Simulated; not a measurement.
The gradient vanishes at this geometry of [CH4N]− (point group Cs).

```xyz
6

C     -0.3261    -0.0222    -0.0089
N      0.9885    -0.4350    -0.3729
H     -0.6018    -0.0780     1.0828
H     -1.0713    -0.6687    -0.5036
H     -0.6389     1.0216    -0.2980
H      1.6496     0.1822     0.1006
```
Charge -1, spin multiplicity 1.

**Question.** A frequency calculation with CAM-B3LYP/def2-TZVPD, unrestricted follows. What does it show?

**Answer.** Minimum. Modes (cm⁻¹): 330, 1016, 1054, 1111, 1332, 1430, 1448, 1486, 2536, 2654, 2915, 3383. No other multiplicity that converged ends lower. At this point <S²> = 0.00.
